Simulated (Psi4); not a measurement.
Here is a job for Psi4: methyltrichlorosilane with one C–H bond stretched to 2.2 times its length, run with restricted (closed-shell) HF. No spin-unrestricted solution was tried, which could lie lower at this stretch.
```
memory 2 GB

molecule {
0 1
C    -2.08539302   -0.43002418    0.05735758
Si   -0.22565362   -0.04653152    0.00620648
Cl    0.68040569   -1.19502435   -1.39062803
Cl    0.06775652    1.90072752   -0.45554951
Cl    0.60976201   -0.42568869    1.80882858
H    -2.26630565   -1.46926637    0.31744164
H    -3.20583705    0.92655449    1.67520275
H    -2.55221147   -0.24599592   -0.90628735
}

set {
  basis sto-3g
  stability_analysis check
  scf_type pk
}

energy('scf')
print_variables()
```

Q: Estimate the nuclear repulsion energy that HF/STO-3G (Psi4) returns for this input.

A: 436.7964 Eh

Q: Give the dipole moment at the level HF/STO-3G.

A: 3.00 D

Q: What number of basis functions does HF/STO-3G give?

A: 44

Q: Give the total energy at the level HF/STO-3G.

A: -1688.353695 Ha
